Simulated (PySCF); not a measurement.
# $^{29}$Si chemical shifts

- GIAO PBE0/pcSseg-1 shieldings
- GFN2-xTB structure
- program: PySCF 2.14.0 with density-fitted response routines
- single conformer, no solvent model, averaged over atoms made equivalent by symmetry, fast rotation or ring inversion, non-relativistic Hamiltonian

Shieldings were converted by a linear fit to measured shifts: $^{29}$Si (scatter 8.9 ppm rms, 25.8 ppm with the 6 outliers that the fit left out vs TMS, solution or neat liquid). A few per cent of atoms miss by over 2 rms, more outside the fitted compound classes.

(1) Give the $^{29}$Si shifts of `CC(C)N[Si@@H](C)C[SiH3]`, `C[Si@H](N[SiH3])C(C)(C)C`, `C[SiH2]O[SiH2]S[SiH2]S`.

(2) Order these by $^{29}$Si shift, lowest first.
A. N#CC[SiH2]Cl
B. CC#CCN[Si@H](N)NC
C. F/C=C(/CF)[SiH]1SCCS1
D. CC(=C(F)F)[SiH]1SCCS1

Results:

(1) 
| compound | environment | δ (ppm) |
| --- | --- | --- |
| [CH3:1][CH:2]([CH3:3])[NH:4][Si@@H:5]([CH3:6])[CH2:7][SiH3:8] | Si5: silicon bonded to 2 C, N, H | -23.6 |
| [CH3:1][CH:2]([CH3:3])[NH:4][Si@@H:5]([CH3:6])[CH2:7][SiH3:8] | Si8: silicon bonded to C, 3 H | -71.9 |
| [CH3:1][Si@H:2]([NH:3][SiH3:4])[C:5]([CH3:6])([CH3:7])[CH3:8] | Si2: silicon bonded to 2 C, N, H | -8.7 |
| [CH3:1][Si@H:2]([NH:3][SiH3:4])[C:5]([CH3:6])([CH3:7])[CH3:8] | Si4: silicon bonded to N, 3 H | -54.0 |
| [CH3:1][SiH2:2][O:3][SiH2:4][S:5][SiH2:6][SH:7] | Si2: silicon bonded to C, O, 2 H | -19.3 |
| [CH3:1][SiH2:2][O:3][SiH2:4][S:5][SiH2:6][SH:7] | Si6: silicon bonded to 2 S, 2 H | -26.8 |
| [CH3:1][SiH2:2][O:3][SiH2:4][S:5][SiH2:6][SH:7] | Si4: silicon bonded to O, S, 2 H | -28.7 |

(2) B (-32.0 ppm, silicon bonded to 3 N, H), A (-19.6 ppm, silicon bonded to C, Cl, 2 H), C (-2.3 ppm, silicon bonded to C, 2 S, H, in a 5-membered ring), D (7.5 ppm, silicon bonded to C, 2 S, H, in a 5-membered ring).

Cost: 7 timed runs behind this (PBE0/pcSseg-1 NMR shielding; inputs of 9 to 25 atoms) took 17 s to 2 min of wall time each (median 68 s), on one thread of various Arm Neoverse processors. The hosts were shared with other jobs.
